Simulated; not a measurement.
Reactions of CH₂ClF₃Si (`FC(F)(F)[SiH2]Cl`).

Computed with an electronic-structure code on PBE0-D4/def2-TZVP structures; ΔE is electronic, products minus reactants. CCSD(T)/CBS adds triple-zeta CCSD(T) − MP2 to the extrapolated MP2 energy (def2 sets, frozen cores). This one scheme is used for every species. Double bonds are as drawn, so ΔE can hold a change between cis and trans. def2 core potentials past Kr. For Ge, Sn outer-core shells are correlated without core-valence functions, which leaves a few kJ/mol of doubt a bond. Scalar relativity is left out up to krypton. One conformer a species, not always the lowest.

```csv
reaction,CCSD(T)/CBS(def2) (eV)
`FC(F)(F)[SiH2]Cl` + `O[SiH2][O][GeH3]` → `O[SiH2]O[SiH2]Cl` + `F[C](F)(F)[GeH3]`,-0.86
`FC(F)(F)[SiH2]Cl` + `O[SiH2]S` → `O[SiH2]S[SiH2]Cl` + `FC(F)F`,?
`FC(F)(F)[SiH2]Cl` + `N[Si](F)(F)Cl` → `F[Si](F)(Cl)N[SiH2]Cl` + `FC(F)F`,-1.08
`FC(F)(F)[SiH2]Cl` + CH₃SH → `CSC(F)(F)F` + `[SiH3]Cl`,0.12
`FC(F)(F)[SiH2]Cl` + `NBO` → `NBO[SiH2]Cl` + `FC(F)F`,-1.48
`FC(F)(F)[SiH2]Cl` + `[GeH3][O]C1CO1` → `Cl[SiH2]OC1CO1` + `F[C](F)(F)[GeH3]`,?
`FC(F)(F)[SiH2]Cl` + `O=C/C=C\O` → `O=C(/C=C/O)C(F)(F)F` + `[SiH3]Cl`,0.29
`FC(F)(F)[SiH2]Cl` + `C=[C](F)[SnH2][CH3]` → `[CH3][SnH2][SiH2]Cl` + `C=C(F)C(F)(F)F`,-0.46
`FC(F)(F)[SiH2]Cl` + `[SiH3][CH]1[O][GeH2]1` → `FC(F)(F)[SiH3]` + `[SiH3][C@H]1[O][Ge@@H]1[Cl]`,?
`FC(F)(F)[SiH2]Cl` + `O[SiH2]F` → `F[SiH2]O[SiH2]Cl` + `FC(F)F`,-1.62
```

(1) Fill in the missing values. (Estimate.)

Largest T1 diagnostic: 0.018, for `O=C/C=C\O`.

Results:

(1) The calculation gave: `FC(F)(F)[SiH2]Cl` + `O[SiH2]S` → `O[SiH2]S[SiH2]Cl` + `FC(F)F`: -1.10 eV; `FC(F)(F)[SiH2]Cl` + `[GeH3][O]C1CO1` → `Cl[SiH2]OC1CO1` + `F[C](F)(F)[GeH3]`: -0.83 eV; `FC(F)(F)[SiH2]Cl` + `[SiH3][CH]1[O][GeH2]1` → `FC(F)(F)[SiH3]` + `[SiH3][C@H]1[O][Ge@@H]1[Cl]`: +0.23 eV.

Wall-clock times of runs on species here (5 to 12 atoms): PBE0-D4/def2-TZVP relaxation (26 runs), 2.7 s to 2.4 min each on 2 to 4 threads, plus one NVIDIA H100 GPU for 3 of the runs; PBE0-D4/def2-TZVP vibrational analysis (18 runs), 7.5 s to 3.5 min each on 2 to 4 threads, plus one NVIDIA H100 GPU for 2 of the runs. They ran on various AMD EPYC, Arm Neoverse and Intel Xeon processors (where recorded). Some hosts and some GPUs were shared, so the times are rough. The program was a development build.
